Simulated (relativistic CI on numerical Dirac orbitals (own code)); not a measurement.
Line list: Forbidden lines, Lr10+

Computed by Dirac-Coulomb-Breit CI, orbitals from a KLI potential per configuration, QED by a radiative potential, unscaled Slater integrals (own radial code, finite nucleus).

CI space (outside the closed core [Xe] 4f14 5d10): 5f7 6s2 6p6, 5f9 6s2 6p4, 5f8 6s2 6p5, 5f9 6s 6p5, 5f8 6s 6p6, 5f6 6s2 6p6 7s, 5f6 6s2 6p6 8s, 5f8 6p6 7s. Levels of other configurations are missing.

```csv
λ vac (nm),Lower,Upper,Type,A (s⁻¹),E lower (cm⁻¹),E upper (cm⁻¹)
243.95,5f9 6s2 6p4 8I°_19/2 [1],5f9 6s2 6p4 6I°_17/2 [36],M1,2.87e+02,0.0,40992.2
288.18,5f9 6s2 6p4 8I°_19/2 [1],5f9 6s2 6p4 4L°_19/2 [22],M1,4.09e+02,0.0,34700.8
336.97,5f9 6s2 6p4 6I°_17/2 [2],5f9 6s2 6p4 6I°_17/2 [36],M1,2.51e+02,11315.6,40992.2
359.34,5f9 6s2 6p4 6G°_13/2 [3],5f9 6s2 6p4 4H°_11/2 [34],M1,2.81e+01,12202.9,40031.6
388.00,5f9 6s2 6p4 6I°_17/2 [2],5f9 6s2 6p4 4I°_15/2 [28],M1,8.52e+01,11315.6,37089.0
409.28,5f9 6s2 6p4 6H°_15/2 [4],5f9 6s2 6p4 4I°_15/2 [28],M1,4.54e+01,12655.8,37089.0
410.01,5f9 6s2 6p4 6G°_13/2 [3],5f9 6s2 6p4 6H°_13/2 [27],M1,1.44e+01,12202.9,36592.6
417.77,5f9 6s2 6p4 6H°_15/2 [4],5f9 6s2 6p4 6H°_13/2 [27],M1,1.39e+01,12655.8,36592.6
425.17,5f9 6s2 6p4 6G°_13/2 [3],5f9 6s2 6p4 6H°_11/2 [25],M1,2.10e+02,12202.9,35722.9
429.57,5f9 6s2 6p4 8I°_19/2 [1],5f9 6s2 6p4 8I°_17/2 [9],M1,3.61e+02,0.0,23279.0
461.38,5f9 6s2 6p4 6H°_15/2 [5],5f9 6s2 6p4 6H°_13/2 [27],M1,2.76e+02,14918.5,36592.6
475.65,5f9 6s2 6p4 6F°_11/2 [6],5f9 6s2 6p4 6D°_9/2 [37],M1,4.83e+01,20129.7,41153.6
480.03,5f9 6s2 6p4 6G°_13/2 [3],5f9 6s2 6p4 6G°_11/2 [19],M1,1.21e+02,12202.9,33035.1
543.47,5f9 6s2 6p4 6G°_13/2 [8],5f9 6s2 6p4 4H°_11/2 [34],M1,1.13e+02,21631.2,40031.6
564.55,5f9 6s2 6p4 8I°_17/2 [9],5f9 6s2 6p4 6I°_17/2 [36],M1,1.42e+01,23279.0,40992.2
573.05,5f9 6s2 6p4 6F°_11/2 [6],5f9 6s2 6p4 6G°_9/2 [31],M1,2.14e+01,20129.7,37580.2
575.40,5f9 6s2 6p4 4D°_7/2 [7],5f9 6s2 6p4 4D°_5/2 [32],M1,3.38e+01,21387.4,38766.7
590.95,5f9 6s2 6p4 6H°_15/2 [4],5f9 6s2 6p4 6H°_13/2 [17],M1,1.43e+02,12655.8,29577.7
591.85,5f9 6s2 6p4 6G°_13/2 [3],5f9 6s2 6p4 6F°_11/2 [16],M1,4.88e+01,12202.9,29099.0
607.42,5f9 6s2 6p4 6F°_11/2 [6],5f9 6s2 6p4 6H°_13/2 [27],M1,1.54e+01,20129.7,36592.6
616.03,5f9 6s2 6p4 6G°_13/2 [11],5f9 6s2 6p4 4H°_11/2 [34],M1,3.24e+01,23798.6,40031.6
617.56,5f9 6s2 6p4 4D°_7/2 [7],5f9 6s2 6p4 6G°_9/2 [31],M1,2.63e+01,21387.4,37580.2
710.64,5f9 6s2 6p4 4D°_7/2 [7],5f9 6s2 6p4 6F°_5/2 [24],M1,5.38e+01,21387.4,35459.3
724.11,5f9 6s2 6p4 8I°_17/2 [9],5f9 6s2 6p4 4I°_15/2 [28],M1,1.76e+01,23279.0,37089.0
761.55,5f9 6s2 6p4 8H°_15/2 [10],5f9 6s2 6p4 6H°_13/2 [27],M1,3.02e+01,23461.5,36592.6
766.84,5f9 6s2 6p4 6F°_11/2 [6],5f9 6s2 6p4 6F°_9/2 [20],M1,1.83e+01,20129.7,33170.2
823.33,5f9 6s2 6p4 6I°_17/2 [2],5f9 6s2 6p4 8H°_15/2 [10],M1,5.96e+01,11315.6,23461.5
883.74,5f9 6s2 6p4 8I°_19/2 [1],5f9 6s2 6p4 6I°_17/2 [2],M1,1.84e+01,0.0,11315.6
888.21,5f9 6s2 6p4 6G°_13/2 [3],5f9 6s2 6p4 8H°_15/2 [10],M1,1.08e+01,12202.9,23461.5
1013.2,5f9 6s2 6p4 6G°_11/2 [13],5f9 6s2 6p4 6G°_9/2 [31],M1,3.46e+01,27710.9,37580.2
```

Terms are leading LS components. Brackets give the number of a level in order of energy, since labels repeat. The list gives strong lines, with weight on those to low levels, among the lowest 400 of 9489 levels, so that lines to higher ones, which can be the strongest, are missing. Levels whose partners in the same complex of configurations lie outside the list can be far off, and so can their lines. Rates are taken at the computed energies, electric ones in the length gauge.

At this charge energies of transitions that change n are usually good to better than 1 %, and those within a shell (Δn = 0) to a few per cent. Terms inside the open d or f shell come out 10 to 20 % too wide with unscaled integrals. Levels and lines within the n = 5 or 6 shells can be off by up to 10 % or somewhat more, and those that change n by about 2 %, since core polarisation is missing. The computed lowest level isn't the tabulated ground level, which NIST ASD gives as 5f7 8S°7/2.

LS names give the leading component of a level, which can be under half, so a name can repeat, a term be missing and a line seem to break the LS rules.

The run behind this needed 15 s of wall time on one thread (processor not recorded).
